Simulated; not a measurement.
Ideal-gas functions of F₂H₃NSeSn, SMILES `[NH2][Sn]([F])([F])[SeH]` at 400 K and 1 bar, from a frequency run at PBE0-D4/def2-TZVP.

Molar mass 252.7 g/mol, point group C1 (symmetry number 1), electronic degeneracy 1, moments of inertia 178.068, 505.413, 520.271 u Å². Harmonic wavenumbers (cm⁻¹, unscaled): 88, 96, 118, 144, 154, 173, 211, 264, 535, 619, 636, 648, 667, 872, 1558, 2441, 3543, 3644.

Use S(trans) = R[1.5 ln M + 2.5 ln T − 1.1517]; rotational temperatures θ = 24.2544 K / I; S(rot) = R[ln(√π/σ · √(T³/θAθBθC)) + 1.5]; for each mode x = 1.438777 ν̃/T, S = R[x/(eˣ − 1) − ln(1 − e⁻ˣ)] and H = RT x/(eˣ − 1); 1 cm⁻¹ = 0.0119627 kJ/mol; R = 8.31446 J/(mol·K).

Question: By hand: the entropy, in J/(mol·K).

Answer: Translation 184.0. Rotation: θ = 0.1362, 0.048, 0.0466 K, giving 125.6. Vibration, mode by mode: 17.91, 17.20, 15.50, 13.88, 13.33, 12.39, 10.80, 9.05, 4.05, 3.19, 3.04, 2.94, 2.78, 1.55, 0.20, 0.01, 0.00, 0.00, in all 127.8. Electronic 0.0. Sum 437.4 J/(mol·K).

Question: By hand: H − E and G − E in kJ/mol, counted from the electronic energy.

Answer: Zero-point energy ½ × 16411 × 0.0119627 = 98.2; thermal vibration 24.9; translation, rotation and pV give 4 RT = 13.3. H − E = 136.4 kJ/mol, and G − E = 136.4 − 400 × 437.4/1000 = -38.6 kJ/mol.

Vibration gives 29 % of the entropy, 64.5 J/(mol·K) of it from the modes under 150 cm⁻¹: soft modes count most, and the harmonic formula is weakest for them. The sum counts one conformer and one mirror image; others add a mixing term.

Wall times of runs on this molecule (8 atoms): PBE0-D4/def2-TZVP relaxation, 15 s; PBE0-D4/def2-TZVP vibrational analysis, 58 s. They ran on 4 threads of AMD EPYC 9R45. The hosts were shared, and the program was a development build.
